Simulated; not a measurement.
Values are calculated unless marked as measured or tabulated.
Fm9+, 91 electrons, occupied as [Rn] 5f5 (the NIST ground configuration). Code: a radial shooting solver on a logarithmic mesh with Libxc functionals. Model: scalar-relativistic Kohn-Sham, LDA (Slater exchange, VWN5 correlation), spin-polarised, spherical densities, finite nucleus; open shells are filled with parallel spins first (spin-orbit coupling, left out, can overturn this in heavy ions); Fermi nuclear charge, rms radius 5.89 fm (estimated from 0.836 A^(1/3) + 0.57 fm).

Radial electron density D(r) = 4 pi r^2 rho(r):

r (bohr),D(r) (e/bohr),spin D(r)
0.0005785,17.63,-0.0000310
0.0006734,21.38,-0.0000374
0.0007777,25.56,-0.0000444
0.0008982,30.45,-0.0000526
0.001037,36.12,-0.0000619
0.001208,43.02,-0.0000731
0.001395,50.49,-0.0000849
0.001611,58.88,-0.0000979
0.001875,68.72,-0.000113
0.002165,78.90,-0.000127
0.002501,89.72,-0.000142
0.002888,100.9,-0.000157
0.003362,112.8,-0.000171
0.003883,123.5,-0.000183
0.004485,133.1,-0.000192
0.005221,141.3,-0.000201
0.006029,146.5,-0.000208
0.006963,148.8,-0.000218
0.008042,147.9,-0.000235
0.009362,143.9,-0.000272
0.01081,138.3,-0.000337
0.01249,132.7,-0.000446
0.01454,129.2,-0.000628
0.01679,130.7,-0.000877
0.01939,138.5,-0.00121
0.02239,152.7,-0.00160
0.02607,172.0,-0.00202
0.0301,189.4,-0.00231
0.03477,200.3,-0.00218
0.04047,200.0,-0.000782
0.04674,188.7,0.00354
0.05398,172.5,0.0147
0.06234,161.2,0.0404
0.07258,163.2,0.0985
0.08382,177.9,0.205
0.0968,193.7,0.390
0.1127,195.2,0.695
0.1301,175.9,1.09
0.1503,146.9,1.54
0.1736,127.7,1.92
0.2021,130.2,2.08
0.2334,143.5,1.84
0.2695,145.7,1.21
0.3138,124.0,0.401
0.3624,90.95,-0.0206
0.4185,64.86,0.383
0.4833,53.87,1.79
0.5626,51.30,3.99
0.6498,46.98,5.93
0.7504,38.21,6.93
0.8736,28.23,6.61
1.009,21.25,5.27
1.165,16.21,3.52
1.346,11.57,1.94
1.567,6.816,0.812
1.809,3.279,0.268
2.089,1.204,0.0615
2.432,0.2982,0.00714
2.809,0.05523,0.0000614
3.244,0.006832,-0.000139
3.747,0.0005335,-0.0000220

D(r) has 4 maxima, at r = 0.00719, 0.0374, 0.106, 0.255 bohr, and minima at 0.0150, 0.0659, 0.184 bohr, inside which lie 1.81, 10.70, 30.15 electrons.

The calculation behind this took 0.3 s of wall time on one thread (processor not recorded).
